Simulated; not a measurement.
The numbers below are computed, except where a source is named.
All-electron atom: the krypton ion Kr2.25+ in [Ar] 3d10 4s2 4p(up 2, down 1.75) (fractional occupations, a model configuration).

Code: a radial shooting solver on a logarithmic mesh with Libxc functionals. Model: non-relativistic Kohn-Sham, PBE, spin-polarised, spherical densities, point nucleus.

Energy parts (eV):
part                       energy
total                  -74876.699
kinetic                 74835.686
electron-nucleus      -178046.152
Hartree                 30898.463
exchange-correlation    -2564.696

Orbitals (lengths in bohr, moments of r in powers of bohr; <r^-3> diverges for s and p1/2; r(90%) holds 90 % of the orbital's charge):
orbital  occ.  eigenvalue (eV)   <1/r>  <r^-3>  r(90%)
1s up       1        -13928.99   35.50       -  0.0755
1s down     1        -13928.97   35.50       -  0.0755
2s up       1        -1835.414   7.890       -   0.290
2s down     1        -1835.402   7.890       -   0.290
2p up       3        -1663.177   7.871    1389   0.263
2p down     3        -1663.157   7.871    1389   0.263
3s up       1        -283.3327   2.626       -   0.804
3s down     1        -283.3051   2.626       -   0.804
3p up       3        -222.0959   2.517   204.2   0.830
3p down     3        -222.0646   2.518   204.2   0.830
3d up       5        -112.3031   2.279   26.98   0.903
3d down     5        -112.2656   2.280   26.99   0.903
4s up       1         -48.2992  0.8747       -    2.22
4s down     1         -48.0351  0.8750       -    2.22
4p up       2         -34.0616  0.7614   21.50    2.56
4p down  1.75         -33.8013  0.7609   21.48    2.57

The highest occupied level is 4p down at -33.801 eV. Summed over all electrons, <r^2> = 24.78 bohr^2, which gives a Langevin (diamagnetic) susceptibility term of -19.6 x 10^-6 cm^3/mol. Spin moment in Bohr magnetons: 0.25. The electron density at the nucleus is 3.226e+04 e/bohr^3. The spin density at the nucleus is -0.05891 e/bohr^3 (1s -0.02738, 2s 0.00733, 3s 0.00774, 4s -0.04660), a Fermi contact field of -3.09 T.

The run behind this needed 0.2 s of wall time on one thread (processor not recorded).
